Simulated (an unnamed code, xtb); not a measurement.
# Relative energy of two structures of C2H10AlBGe

We compare I, `B[CH2][AlH][CH2][GeH3]`, a singlet, with II, a singlet given by its coordinates. Both are isolated molecules in the gas phase, relaxed with B3LYP-D3(BJ)/def2-SVP; the shapes shown needn't be the lowest conformers.

I (Å):

```xyz
15

C     0.5575    0.1810    2.0417
C    -0.0495   -0.1007   -1.2812
Al    0.9086   -0.7200    0.2990
B     1.2284    1.5304    1.8770
Ge   -1.9705   -0.5503   -1.2776
H     0.6658    2.4362    1.3024
H     2.3772    1.7025    2.2203
H    -0.5477    0.1890    2.0233
H     0.9653   -0.5049    2.7996
H     1.8607   -1.9859    0.2667
H     0.0030    1.0007   -1.3401
H     0.3817   -0.5137   -2.2083
H    -2.6719   -0.0458   -2.5573
H    -2.6560    0.0892   -0.0489
H    -2.1596   -2.0829   -1.1852
```

II (Å):

```xyz
15

C     0.7180    0.7121    1.4722
C    -0.5972   -2.3949    1.4949
Al    0.8243   -1.1987    0.8822
B     2.1368    1.1747    1.7305
Ge   -0.1508    1.2135   -0.2257
H     2.9133    1.3437    0.8162
H     2.5458    1.3239    2.8608
H     0.0107    0.7521    2.3144
H    -1.5700    1.7624   -0.0034
H     0.7055    2.1267   -1.1133
H    -0.3257   -0.1414   -1.0185
H     2.0458   -1.6634   -0.0074
H    -1.5467   -1.8612    1.6664
H    -0.7861   -3.2166    0.7848
H    -0.3123   -2.8593    2.4567
```

Close contacts (Å): C1–Al3 2.00, C1–B4 1.51, C1–Ge5 1.97, C2–Al3 1.96, Al3–Ge5 2.83, C1–H8 1.10, C2–H13 1.10, C2–H14 1.10, C2–H15 1.11, Al3–H12 1.58, B4–H6 1.21, B4–H7 1.21, Ge5–H9 1.54, Ge5–H10 1.53, Ge5–H11 1.58.

Question: Which of the two would you expect CCSD(T)/def2-SVP + ΔMP2/def2-TZVPP electronic energies to favour?

Answer: Structure II; the calculation gives E(II) − E(I) = −2.9 kcal/mol.

How the difference moves with the method:

```
                             level               geometry  E(II) − E(I) (kcal/mol)  departure from the last row (kcal/mol)  job, with rough time for the two
             B3LYP-D3(BJ)/def2-SVP  B3LYP-D3(BJ)/def2-SVP                      −1.5                                    +1.3               optimisation, 9 min
                       HF/def2-SVP  B3LYP-D3(BJ)/def2-SVP                      +0.4                                    +3.2           part of the CCSD(T) run
                      MP2/def2-SVP  B3LYP-D3(BJ)/def2-SVP                      −1.5                                    +1.4           part of the CCSD(T) run
                  CCSD(T)/def2-SVP  B3LYP-D3(BJ)/def2-SVP                      −1.4                                    +1.5                      single point
CCSD(T)/def2-SVP + ΔMP2/def2-TZVPP  B3LYP-D3(BJ)/def2-SVP                      −2.9                                                     single point, 2.7 min
```

HF/def2-SVP finds them nearly level. The largest departure from CCSD(T)/def2-SVP + ΔMP2/def2-TZVPP is that of HF/def2-SVP, 3.2 kcal/mol. Levels run at GFN2-xTB geometries aren't shown. The last row adds to CCSD(T) the change of the MP2 difference between the two basis sets, here −1.5 kcal/mol.

With thermal terms from frequencies at re-optimised GFN2-xTB minima (ideal gas, soft modes damped towards free rotors, one conformer each, 298.15 K, 1 atm): on the last row, ΔE + ΔZPE = −3.1, ΔH = −2.9, ΔG = −3.2 kcal/mol.

The correlated steps freeze 17 core orbitals; the filled d shell of Ge is correlated, in a basis made for valence electrons. Codes used: unnamed code, xtb 6.7.1; the last row on 2 threads of AMD EPYC 7R43 64-Core Processor (Zen 3) on a shared host.
